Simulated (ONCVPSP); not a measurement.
# Which change was made? (Pu, ONCV)

* Element: Pu
* Generator: ONCVPSP 4.0.1
* Type: optimised norm-conserving Vanderbilt (ONCV)
* Functional: PW91
* Relativity: scalar-relativistic
* Frozen core: [Xe] 4f14 5d10
* Valence charge: 16
* Reference configuration: 5f6 6s2 6p6 7s1.75 7p0.25
* Partial waves: 6s+7s: rc 2.40 bohr, ncon 3, nbas 7, qcut 5.8 1/bohr, 3 projectors, debl 2.1 Ha; 6p+7p: rc 2.35 bohr, ncon 5, nbas 9, qcut 6 1/bohr, 2 projectors; d scattering state at 0.25 Ha: rc 2.55 bohr, ncon 4, nbas 8, qcut 3.7 1/bohr, 2 projectors, debl 0.7 Ha; 5f: rc 1.55 bohr, ncon 3, nbas 7, qcut 10.7 1/bohr, 3 projectors, debl 0.9 Ha
* Local potential: polynomial inside 1.35 bohr (lpopt 4, dvloc0 4 Ha)
* Core correction: Teter function, fcfact 2.5, rcfact 1.65

In the d channel the program set the typed energies aside and used 0.050, 0.750 Ha.

Cutoffs, loose and tight: the cutoffs (Ha) at which the residual kinetic energy of the hardest occupied pseudo-wave falls to 1 and 0.1 mHa per electron. They do not see the model core or the augmentation charge, which bear on the density cutoff. Test errors are all-electron minus pseudo excitation energies from the reference, over the configurations 5f6 6s2 6p6 7s2 7p0; 5f6 6s2 6p6 7s1 7p0; 5f6 6s2 6p6 7s0 7p0; 5f6 6s2 6p6 6d1 7s1 7p0; variants that change the core or the reference have their own tests.

The base gives: outcome: generated, projector energies reset by the program; cutoff, loose: 44 Ha; cutoff, tight: 49 Ha; bound ghosts: none; GHOST(+) flags above zero: s; largest test error (meV): -15.

(1) After one change the result is: outcome: failed: ERROR pspot: first pseudo wave function has node, program will stop. Which change was it?
A. s: rc 1.66
B. core correction Teter function, fcfact 2.5, rcfact 1.98
C. f: qcut 8.7

## Answers

(1) A. The others give: core correction Teter function, fcfact 2.5, rcfact 1.98 → outcome: generated, projector energies reset by the program; cutoff, loose: 44 Ha; cutoff, tight: 49 Ha; bound ghosts: none; GHOST(+) flags above zero: s; largest test error (meV): -80 | f: qcut 8.7 → outcome: generated, projector energies reset by the program; cutoff, loose: 35 Ha; cutoff, tight: 83 Ha; bound ghosts: none; GHOST(+) flags above zero: s; largest test error (meV): -15.

Cost: 4 timed runs behind this (1 unconverged or failed) lasted 0.45 to 9.5 s of wall time each, on one thread (processor not recorded).
